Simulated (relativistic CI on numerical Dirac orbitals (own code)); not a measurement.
## Lr⁸⁸⁺: q coefficients and field-shift factors

Method of calculation: Dirac-Coulomb-Breit CI, orbitals from a KLI potential per configuration, derivatives by finite differences, unscaled Slater integrals, QED left out (own radial code, finite nucleus).

CI space (outside the closed core [Ne]): 3s²3p³, 3s²3p²3d, 3s3p⁴, 3s²3p3d², 3p⁵, 3s3p³3d, 3p³3d², 3s3p²3d². Levels of other configurations are missing.

With x = (α/α₀)² − 1 an excitation energy changes as ω = ω₀ + qx; K = 2q/ω₀ is the relative enhancement. Terms are leading LS components, so labels can repeat. The field-shift factor is F = δν/δ⟨r²⟩ for the transition from the lowest level.

Lowest level 3s²3p³ ²P°3/2.

```tsv
Level	ω₀ (cm⁻¹)	q (cm⁻¹)	K	F (GHz/fm²)
3s²3p²3d ²D3/2	2888677	314800	0.218	366
3s²3p²3d ²D5/2	6057788	3.478e+06	1.15	770
3s²3p³ ⁴S°3/2	14920512	2.374e+07	3.18	-23500
3s²3p³ ²D°5/2	15047735	2.37e+07	3.15	-23600
3s²3p³ ²P°1/2	15247709	2.374e+07	3.11	-23600
3s3p⁴ ⁴P5/2	17495824	2.462e+07	2.81	-130000
3s²3p²3d ⁴F3/2	17684467	2.417e+07	2.73	-52200
3s²3p²3d ⁴F5/2	17747466	2.401e+07	2.71	-28400
3s²3p²3d ⁴D1/2	17776693	2.408e+07	2.71	-36700
3s3p⁴ ²S1/2	17865636	2.446e+07	2.74	-96100
3s²3p²3d ²D3/2	17867109	2.421e+07	2.71	-60400
3s²3p²3d ²G7/2	17881682	2.394e+07	2.68	-23000
3s²3p²3d ²D5/2	18316165	2.417e+07	2.64	-30300
3s²3p²3d ²P1/2	18526526	2.436e+07	2.63	-56000
3s3p⁴ ²P3/2	18614861	2.449e+07	2.63	-76700
3s3p³3d ⁴D°5/2	20341137	2.497e+07	2.46	-138000
3s3p³3d ⁴D°3/2	20361015	2.497e+07	2.45	-138000
3s3p³3d ⁴P°1/2	20405761	2.501e+07	2.45	-142000
3s3p³3d ²F°7/2	20488870	2.501e+07	2.44	-142000
3s²3p3d² ⁴G°5/2	20617170	2.445e+07	2.37	-55400
3s3p³3d ²D°3/2	20648307	2.485e+07	2.41	-115000
3s²3p²3d ⁴D7/2	20738190	2.715e+07	2.62	-22700
3s3p³3d ⁴D°1/2	20812930	2.482e+07	2.38	-109000
```

At this charge energies of transitions that change n are usually good to better than 1 %, and those within a shell (Δn = 0) to a few per cent.
